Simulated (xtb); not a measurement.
xtb was given this input:
```
$ xtb mol.xyz --gfn 2 --chrg 1 --alpb cs2 --json

# file mol.xyz
4

C     -0.00000000    -0.00000000    -0.60033760
N      0.00000000     0.00000000     0.53266898
H     -0.00000000    -0.00000000    -1.67489223
H      0.00000000     0.00000000     1.54823496
```

### Question
Give the partial charges in atom order at the level GFN2-xTB with ALPB(cs2) (xtb).

### Answer
C1 0.17, N2 0.16, H3 0.29, H4 0.38

### Question
Give the HOMO-LUMO gap at the level GFN2-xTB with ALPB(cs2).

### Answer
7.44 eV

### Question
Estimate the total energy that GFN2-xTB with ALPB(cs2) returns for this input.

### Answer
-5.6027 Eh
